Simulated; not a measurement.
Input:

Input:
```yaml
crystal:
  periodic: [false, false, false]
  atoms:
    - {symbol: C, position_ang: [-1.91608611, 0.12897384, -0.02406549]}
    - {symbol: C, position_ang: [-0.50380251, 0.39037886, 0.45132899]}
    - {symbol: C, position_ang: [0.44953672, -0.23011568, -0.25094355]}
    - {symbol: C, position_ang: [1.93122570, -0.12686495, 0.02827151]}
    - {symbol: H, position_ang: [-1.99758564, -0.55324551, -0.90801092]}
    - {symbol: H, position_ang: [-2.42411750, 1.06593423, -0.29487500]}
    - {symbol: H, position_ang: [-2.53012608, -0.30912531, 0.77615479]}
    - {symbol: H, position_ang: [0.21165144, -0.88898661, -1.12039148]}
    - {symbol: H, position_ang: [2.08760298, 0.53074106, 0.88802795]}
    - {symbol: H, position_ang: [2.49710396, 0.28338008, -0.82412359]}
    - {symbol: H, position_ang: [2.39022800, -1.10293036, 0.25566948]}
basis:
  gaussian:
    orbitals: aug-cc-pVDZ
total_charge: -1
magnetization: {spin_polarized: false}
correlation: {method: ccsd_t, electrons: outside_noble_gas}
output: {forces: true}
```

Q: Which total energy does the run end on?

A: -156.13177 Eh (CCSD(T)/aug-cc-pVDZ). The basis has 155 functions. The run takes about 8 core-minutes (a rough figure).
